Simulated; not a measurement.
**Nudged elastic band run: ClH5SSn**

Input:

```yaml
crystal:
  periodic: [false, false, false]
  atoms:
    - { symbol: Sn, position_ang: [-0.05232, -0.40562, -0.080889] }
    - { symbol: H, position_ang: [0.355163, -0.819597, 1.516742] }
    - { symbol: H, position_ang: [1.267456, -0.017599, -1.078767] }
    - { symbol: Cl, position_ang: [-1.405716, 1.542625, 0.051486] }
    - { symbol: H, position_ang: [-1.084829, -1.563222, -0.795474] }
    - { symbol: S, position_ang: [1.973407, 2.409067, 1.508825] }
    - { symbol: H, position_ang: [1.406359, 2.120402, 2.696734] }
    - { symbol: H, position_ang: [0.784881, 2.767446, 0.976442] }
basis:
  gaussian: { orbitals: def2-SVP }
hamiltonian:
  xc: r2scanh
  dispersion: d4
neb:
  order_check: false
  images: 7
  f_tol: 0.03
  max_iterations: 60
  final_atoms:
    - { symbol: Sn, position_ang: [-0.27251654, 0.83242194, -0.04722738] }
    - { symbol: H, position_ang: [2.00809582, -1.32384709, 1.64909207] }
    - { symbol: H, position_ang: [1.11980796, 0.55345713, -0.9879875] }
    - { symbol: Cl, position_ang: [-1.73055585, 2.06326235, -1.43576959] }
    - { symbol: H, position_ang: [-1.1316522, -0.53317917, 0.48893963] }
    - { symbol: S, position_ang: [0.25589475, 2.14515293, 1.90530082] }
    - { symbol: H, position_ang: [1.10341684, 2.95266158, 1.23374136] }
    - { symbol: H, position_ang: [1.89191022, -0.65642766, 1.98900961] }
  initial_path:
    images:
      - { positions_ang: [[-0.05232, -0.40562, -0.080889], [0.355163, -0.819597, 1.516742], [1.267456, -0.017599, -1.078767], [-1.405716, 1.542625, 0.051486], [-1.084829, -1.563222, -0.795474], [1.973407, 2.409067, 1.508825], [1.406359, 2.120402, 2.696734], [0.784881, 2.767446, 0.976442]] }
      - { positions_ang: [[-0.04340283, -0.29174088, -0.07250144], [0.33115745, -0.67034787, 1.63915293], [1.33271522, 0.05664208, -1.01258062], [-1.40299074, 1.65424555, -0.06679522], [-1.01222193, -1.51061753, -0.77626704], [1.71250522, 2.40462394, 1.38549158], [1.59028643, 2.12777333, 2.44071399], [0.73635219, 2.26292338, 1.25788482]] }
      - { positions_ang: [[-0.03448567, -0.17786177, -0.06411387], [0.3071519, -0.52109873, 1.76156385], [1.39797444, 0.13088316, -0.94639424], [-1.40026547, 1.76586611, -0.18507644], [-0.93961485, -1.45801306, -0.75706008], [1.45160343, 2.40018088, 1.26215815], [1.77421385, 2.13514466, 2.18469397], [0.68782337, 1.75840075, 1.53932765]] }
      - { positions_ang: [[-0.0255685, -0.06398265, -0.05572631], [0.28314635, -0.3718496, 1.88397478], [1.46323366, 0.20512425, -0.88020785], [-1.39754021, 1.87748666, -0.30335766], [-0.86700778, -1.40540859, -0.73785312], [1.19070165, 2.39573782, 1.13882473], [1.95814128, 2.14251599, 1.92867396], [0.63929456, 1.25387813, 1.82077047]] }
      - { positions_ang: [[-0.01665134, 0.04989647, -0.04733874], [0.2591408, -0.22260047, 2.00638571], [1.52849287, 0.27936533, -0.81402147], [-1.39481494, 1.98910721, -0.42163888], [-0.7944007, -1.35280412, -0.71864616], [0.92979986, 2.39129476, 1.0154913], [2.1420687, 2.14988732, 1.67265395], [0.59076574, 0.74935551, 2.1022133]] }
      - { positions_ang: [[-0.08061764, 0.24552783, -0.0473109], [0.69637956, -0.49791212, 1.9170623], [1.42632164, 0.34788828, -0.85751298], [-1.47875017, 2.00764599, -0.67517156], [-0.87871358, -1.14789788, -0.41674971], [0.76132358, 2.3297593, 1.23794368], [1.88240574, 2.35058088, 1.5629258], [0.91605186, 0.39790972, 2.07391238]] }
      - { positions_ang: [[-0.14458394, 0.4411592, -0.04728306], [1.13361831, -0.77322378, 1.82773889], [1.32415042, 0.41641123, -0.90100449], [-1.5626854, 2.02618478, -0.92870423], [-0.96302645, -0.94299165, -0.11485326], [0.59284731, 2.26822384, 1.46039606], [1.62274277, 2.55127445, 1.45319765], [1.24133798, 0.04646392, 2.04561145]] }
      - { positions_ang: [[-0.20855024, 0.63679057, -0.04725522], [1.57085707, -1.04853543, 1.73841548], [1.22197919, 0.48493418, -0.944496], [-1.64662063, 2.04472356, -1.18223691], [-1.04733932, -0.73808541, 0.18704318], [0.42437103, 2.20668839, 1.68284844], [1.3630798, 2.75196802, 1.3434695], [1.5666241, -0.30498187, 2.01731053]] }
      - { positions_ang: [[-0.27251654, 0.83242194, -0.04722738], [2.00809582, -1.32384709, 1.64909207], [1.11980796, 0.55345713, -0.9879875], [-1.73055585, 2.06326235, -1.43576959], [-1.1316522, -0.53317917, 0.48893963], [0.25589475, 2.14515293, 1.90530082], [1.10341684, 2.95266158, 1.23374136], [1.89191022, -0.65642766, 1.98900961]] }
```

Launched with:

```bash
$ dft run input.yaml --threads 2 --pin off --max-ram 3072MiB --backend cpu --events-out ev --progress --plain --runs-dir out
```

Output, in part (warnings, iteration lines, the closing report on the highest movable image, with atoms numbered from 0):

```
NEB end point (image 0): max|allowed force component| = 1.162e-2 eV/Å (the criterion of neb.relax_end_points is 1.000e-2)
NEB end point (image 8): max|allowed force component| = 9.428e-3 eV/Å (the criterion of neb.relax_end_points is 1.000e-2)
NEB iter   1: max|band force component| = 2.567e1 eV/Å  barrier→ = 5.9846 eV  barrier← = 6.2335 eV  Δτ_max = 0.2000 Å  (217 SCF iters)
NEB iter   2: max|band force component| = 6.984e0 eV/Å  barrier→ = 2.7206 eV  barrier← = 2.9695 eV  Δτ_max = 0.2000 Å  (200 SCF iters)
NEB iter   3: max|band force component| = 3.835e0 eV/Å  barrier→ = 2.0464 eV  barrier← = 2.2953 eV  Δτ_max = 0.2000 Å  (192 SCF iters)
NEB iter   4: max|band force component| = 2.362e0 eV/Å  barrier→ = 1.8104 eV  barrier← = 2.0593 eV  Δτ_max = 0.2000 Å  (187 SCF iters)
NEB iter   5: max|band force component| = 9.687e-1 eV/Å  barrier→ = 1.7832 eV  barrier← = 2.0321 eV  Δτ_max = 0.1937 Å  (186 SCF iters)
NEB iter   6: max|band force component| = 7.052e-1 eV/Å  barrier→ = 1.7469 eV  barrier← = 1.9958 eV  Δτ_max = 0.1996 Å  (185 SCF iters)
NEB iter   7: max|band force component| = 5.437e-1 eV/Å  barrier→ = 1.7329 eV  barrier← = 1.9818 eV  Δτ_max = 0.1779 Å  (187 SCF iters)
NEB iter   8: max|band force component| = 7.252e-1 eV/Å  barrier→ = 1.6558 eV  barrier← = 1.9047 eV  CI = image 4  Δτ_max = 0.1935 Å  (186 SCF iters)
NEB iter   9: max|band force component| = 5.846e-1 eV/Å  barrier→ = 1.7656 eV  barrier← = 2.0145 eV  CI = image 4  Δτ_max = 0.1674 Å  (191 SCF iters)
NEB iter  10: max|band force component| = 1.607e0 eV/Å  barrier→ = 1.7811 eV  barrier← = 2.0300 eV  CI = image 4  Δτ_max = 0.0847 Å  (180 SCF iters)
NEB iter  11: max|band force component| = 1.419e-1 eV/Å  barrier→ = 1.7668 eV  barrier← = 2.0157 eV  CI = image 4  Δτ_max = 0.1453 Å  (189 SCF iters)
NEB iter  12: max|band force component| = 1.877e-1 eV/Å  barrier→ = 1.7516 eV  barrier← = 2.0005 eV  CI = image 4  Δτ_max = 0.0601 Å  (188 SCF iters)
NEB iter  13: max|band force component| = 1.204e-1 eV/Å  barrier→ = 1.7499 eV  barrier← = 1.9988 eV  CI = image 4  Δτ_max = 0.0735 Å  (184 SCF iters)
NEB iter  14: max|band force component| = 1.685e-1 eV/Å  barrier→ = 1.7381 eV  barrier← = 1.9870 eV  CI = image 4  Δτ_max = 0.0369 Å  (186 SCF iters)
NEB iter  15: max|band force component| = 1.271e-1 eV/Å  barrier→ = 1.7306 eV  barrier← = 1.9795 eV  CI = image 4  Δτ_max = 0.0368 Å  (188 SCF iters)
NEB iter  16: max|band force component| = 1.103e-1 eV/Å  barrier→ = 1.7229 eV  barrier← = 1.9718 eV  CI = image 4  Δτ_max = 0.0368 Å  (182 SCF iters)
NEB iter  17: max|band force component| = 9.237e-2 eV/Å  barrier→ = 1.7152 eV  barrier← = 1.9640 eV  CI = image 4  Δτ_max = 0.0368 Å  (183 SCF iters)
NEB iter  18: max|band force component| = 1.103e-1 eV/Å  barrier→ = 1.7077 eV  barrier← = 1.9566 eV  CI = image 4  Δτ_max = 0.0368 Å  (189 SCF iters)
NEB iter  19: max|band force component| = 1.225e-1 eV/Å  barrier→ = 1.7001 eV  barrier← = 1.9489 eV  CI = image 4  Δτ_max = 0.0368 Å  (185 SCF iters)
NEB iter  20: max|band force component| = 1.297e-1 eV/Å  barrier→ = 1.6927 eV  barrier← = 1.9416 eV  CI = image 4  Δτ_max = 0.0736 Å  (186 SCF iters)
NEB iter  21: max|band force component| = 1.078e-1 eV/Å  barrier→ = 1.6789 eV  barrier← = 1.9278 eV  CI = image 4  Δτ_max = 0.1490 Å  (186 SCF iters)
NEB iter  22: max|band force component| = 3.113e-1 eV/Å  barrier→ = 1.6666 eV  barrier← = 1.9155 eV  CI = image 4  Δτ_max = 0.0735 Å  (182 SCF iters)
NEB iter  23: max|band force component| = 1.036e-1 eV/Å  barrier→ = 1.6515 eV  barrier← = 1.9003 eV  CI = image 4  Δτ_max = 0.1443 Å  (182 SCF iters)
NEB iter  24: max|band force component| = 1.866e-1 eV/Å  barrier→ = 1.6435 eV  barrier← = 1.8923 eV  CI = image 4  Δτ_max = 0.0722 Å  (184 SCF iters)
NEB iter  25: max|band force component| = 1.471e-1 eV/Å  barrier→ = 1.6377 eV  barrier← = 1.8866 eV  CI = image 4  Δτ_max = 0.0726 Å  (184 SCF iters)
NEB iter  26: max|band force component| = 5.545e-2 eV/Å  barrier→ = 1.6332 eV  barrier← = 1.8820 eV  CI = image 4  Δτ_max = 0.1422 Å  (185 SCF iters)
NEB iter  27: max|band force component| = 4.482e-2 eV/Å  barrier→ = 1.6296 eV  barrier← = 1.8785 eV  CI = image 4  Δτ_max = 0.1426 Å  (183 SCF iters)
NEB iter  28: max|band force component| = 1.002e-1 eV/Å  barrier→ = 1.6271 eV  barrier← = 1.8759 eV  CI = image 4  Δτ_max = 0.0717 Å  (182 SCF iters)
NEB iter  29: max|band force component| = 1.076e-1 eV/Å  barrier→ = 1.6256 eV  barrier← = 1.8745 eV  CI = image 4  Δτ_max = 0.0361 Å  (185 SCF iters)
NEB iter  30: max|band force component| = 8.618e-2 eV/Å  barrier→ = 1.6239 eV  barrier← = 1.8727 eV  CI = image 4  Δτ_max = 0.0361 Å  (181 SCF iters)
NEB iter  31: max|band force component| = 4.244e-2 eV/Å  barrier→ = 1.6234 eV  barrier← = 1.8723 eV  CI = image 4  Δτ_max = 0.0361 Å  (182 SCF iters)
NEB iter  32: max|band force component| = 4.479e-2 eV/Å  barrier→ = 1.6231 eV  barrier← = 1.8720 eV  CI = image 4  Δτ_max = 0.0361 Å  (164 SCF iters)
NEB iter  33: max|band force component| = 4.084e-2 eV/Å  barrier→ = 1.6230 eV  barrier← = 1.8719 eV  CI = image 4  Δτ_max = 0.0725 Å  (163 SCF iters)
NEB iter  34: max|band force component| = 4.690e-2 eV/Å  barrier→ = 1.6229 eV  barrier← = 1.8718 eV  CI = image 4  Δτ_max = 0.1456 Å  (162 SCF iters)
NEB iter  35: max|band force component| = 8.135e-2 eV/Å  barrier→ = 1.6228 eV  barrier← = 1.8717 eV  CI = image 4  Δτ_max = 0.0729 Å  (164 SCF iters)
NEB iter  36: max|band force component| = 7.946e-2 eV/Å  barrier→ = 1.6228 eV  barrier← = 1.8717 eV  CI = image 4  Δτ_max = 0.0729 Å  (161 SCF iters)
NEB iter  37: max|band force component| = 8.460e-2 eV/Å  barrier→ = 1.6228 eV  barrier← = 1.8717 eV  CI = image 4  Δτ_max = 0.0723 Å  (160 SCF iters)
NEB iter  38: max|band force component| = 8.242e-2 eV/Å  barrier→ = 1.6228 eV  barrier← = 1.8717 eV  CI = image 4  Δτ_max = 0.1464 Å  (159 SCF iters)
NEB iter  39: max|band force component| = 1.077e-1 eV/Å  barrier→ = 1.6228 eV  barrier← = 1.8717 eV  CI = image 4  Δτ_max = 0.1466 Å  (159 SCF iters)
NEB iter  40: max|band force component| = 8.351e-2 eV/Å  barrier→ = 1.6228 eV  barrier← = 1.8717 eV  CI = image 4  Δτ_max = 0.1175 Å  (149 SCF iters)
NEB iter  41: max|band force component| = 4.960e-2 eV/Å  barrier→ = 1.6228 eV  barrier← = 1.8717 eV  CI = image 4  Δτ_max = 0.0858 Å  (147 SCF iters)
NEB iter  42: max|band force component| = 5.642e-2 eV/Å  barrier→ = 1.6228 eV  barrier← = 1.8717 eV  CI = image 4  Δτ_max = 0.0432 Å  (146 SCF iters)
NEB iter  43: max|band force component| = 5.476e-2 eV/Å  barrier→ = 1.6228 eV  barrier← = 1.8717 eV  CI = image 4  Δτ_max = 0.0427 Å  (144 SCF iters)
NEB iter  44: max|band force component| = 4.461e-2 eV/Å  barrier→ = 1.6228 eV  barrier← = 1.8717 eV  CI = image 4  Δτ_max = 0.0432 Å  (142 SCF iters)
NEB iter  45: max|band force component| = 3.253e-2 eV/Å  barrier→ = 1.6228 eV  barrier← = 1.8717 eV  CI = image 4  Δτ_max = 0.0432 Å  (143 SCF iters)
NEB iter  46: max|band force component| = 2.166e-2 eV/Å  barrier→ = 1.6228 eV  barrier← = 1.8717 eV  CI = image 4  Δτ_max = 0.0000 Å  (315 SCF iters)
Total energy: -29262.68172441 eV, -1075.3837184140 hartree
Atom 0 at     0.069482     0.245877    -0.033050 Å, force     0.000087    -0.000096     0.000139 eV/Å
Atom 1 at     1.086071    -0.443987     1.482260 Å, force     0.000000    -0.000004    -0.000099 eV/Å
Atom 2 at     1.353065    -0.148865    -1.085799 Å, force     0.000049     0.000019     0.000007 eV/Å
Atom 3 at    -0.910417     1.990954    -1.367124 Å, force    -0.000110     0.000103    -0.000057 eV/Å
Atom 4 at    -1.288362    -0.713158     0.322980 Å, force    -0.000022    -0.000053    -0.000029 eV/Å
Atom 5 at     0.415602     2.035642     2.011997 Å, force     0.000123     0.000044    -0.000074 eV/Å
Atom 6 at     1.556032     2.494400     1.452576 Å, force     0.000021     0.000055    -0.000023 eV/Å
Atom 7 at     0.962927     0.572640     2.011260 Å, force    -0.000149    -0.000067     0.000136 eV/Å
Dipole moment:     0.396205    -0.326480     0.267544 e Å
```

It converged. The profile has 2 maxima (images 1, 4) with wells between them (image 3): this band takes more than one step, which may be the mechanism or a detour left from its start path. Neighbouring images differ by up to 1.6 eV, so the band resolves the path poorly. A vibrational analysis at the climbing image gives one clearly imaginary mode, 1183i cm⁻¹: a first-order saddle point. The orbitals stay closed-shell, which can raise the energy where a bond breaks towards radicals; this wasn't checked here.

Final band (atoms are numbered from 1 in the order of the input):

```tsv
image	path coordinate (Å)	energy (kcal/mol)	Sn1–H2 (Å)	S6–H8 (Å)	Sn1–S6 (Å)
0	0.00	0.0	1.70	1.35	3.81
1	2.56	2.7	1.70	1.35	3.85
2	5.12	2.6	1.70	1.35	4.25
3	7.69	1.1	1.70	1.35	3.77
4	10.26	37.4	1.95	1.56	2.74
5	10.87	13.0	2.32	2.08	2.53
6	11.49	-1.5	2.76	2.51	2.44
7	12.10	-5.2	3.21	2.92	2.42
8	12.71	-5.7	3.57	3.25	2.41
```

Run time: 18 min on 2 threads of Arm Neoverse V2, on a shared host, peak memory 0.21 GiB.
